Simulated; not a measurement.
Cn, configuration [Rn] 5f14 6d10 7s2 (a chosen configuration; the ground configuration is not known). All-electron calculation, scalar-relativistic Kohn-Sham, PBE, spin-polarised, spherical densities, finite nucleus; Fermi nuclear charge, rms radius 6.07 fm (estimated from 0.836 A^(1/3) + 0.57 fm). Program: a radial shooting solver on a logarithmic mesh with Libxc functionals.

Normalised radial functions P(r) = r R(r), r in bohr:

```
   r/bohr * 5f, o 6p (the largest magnitude, 1.31, reaches the edge; | marks zero, & curves that meet)
 0.001814                             &
 0.002478                             &
 0.003386                             *o
 0.004588                             *o
 0.006268                             * o
 0.008564                             *  o
   0.0117                             *   o
  0.01598                             *   o
  0.02184                             *    o
  0.02983                             *   o
  0.04043                             |&
  0.05523                          o  |  *
  0.07546                       o     |     *
   0.1031                        o    |         *
   0.1408                             |  o           *
   0.1924                             |        o     *
   0.2628                             |   o *
   0.3562                    &        |
   0.4866     *            o          |
   0.6648  *                          |    o
   0.9083          *                  |                    o
    1.241                   *         |                    o
    1.695                          *  |           o
    2.316                            *|   o
    3.139                             *o
    4.288                             &
    5.858                             &
    8.003                             &
```

5f: eigenvalue -72.549 eV, 1 radial node at r = 0.301 bohr, <r> = 0.709 bohr, 90 % of the charge inside 1.07 bohr. 6p: eigenvalue -61.140 eV, 4 radial nodes at r = 0.0453, 0.128, 0.287, 0.615 bohr, <r> = 1.17 bohr, 90 % of the charge inside 1.66 bohr.

Time and hardware: the calculation behind this took 0.48 s (wall time) on one thread (processor not recorded).
